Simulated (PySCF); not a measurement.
## Relativistic effects on the NMR shieldings of `[NH3+][GaH3-]`, GaH6N

Structure with atom numbers: `[NH3+:1][GaH3-:2]` (H(Xn): hydrogen on atom n).

Calculated values (PySCF 2.14 with density-fitted X2C routines): GIAO shieldings, PBE0/pcJ-1 (dyall-v2z on Ga), gas phase, finite nuclei, structure from PBE0-D3(BJ)/def2-SVP.

Equivalent atoms are averaged.

Isotropic shieldings, non-relativistic:
| atoms | σ (ppm) |
| --- | --- |
| Ga2 | 1541 |
| N1 | 244.2 |
| H(N1) | 29.96 |
| H(Ga2) | 26.97 |

**Question.** How do these values change with scalar relativity and with spin–orbit coupling?

**Answer.** 
```
 atoms  place against the nearest atom past Zn  scalar change  spin change  σ, full (ppm)
   Ga2                                  itself              0         +178           1720
    N1                                  bonded           -0.3         +5.4          249.3
 H(N1)                            2 bonds away          -0.01        +0.01          29.96
H(Ga2)                                  bonded          -0.18        -0.49          26.29
```

Scalar change: spin-free X2C less non-relativistic. Spin change: spin–orbit X2C less spin-free X2C; at a heavy nucleus it also holds the spin-dependent field terms, which shield all compounds of the element alike (a few ppm at F already). Among H and C the largest spin change is at H(Ga2) (bonded): deshielded by 0.49 ppm, so its chemical shift rises against a spin-free estimate.

**Question.** How much does spin–orbit coupling lower the total energy, and what happens to the HOMO–LUMO gap?

**Answer.** With screened-nuclear spin–orbit coupling the energy falls by 0.9 eV, nearly all of it in the cores of the heavy atoms; the gap goes from 7.48 to 7.46 eV.

Run times: 3 timed runs behind this (PBE0/pcJ-1 Ga:dyall-v2z NMR shielding; inputs of 8 atoms) took 10 to 33 s of wall time each, on one thread of Arm Neoverse V2. The hosts were shared, so the times are rough.
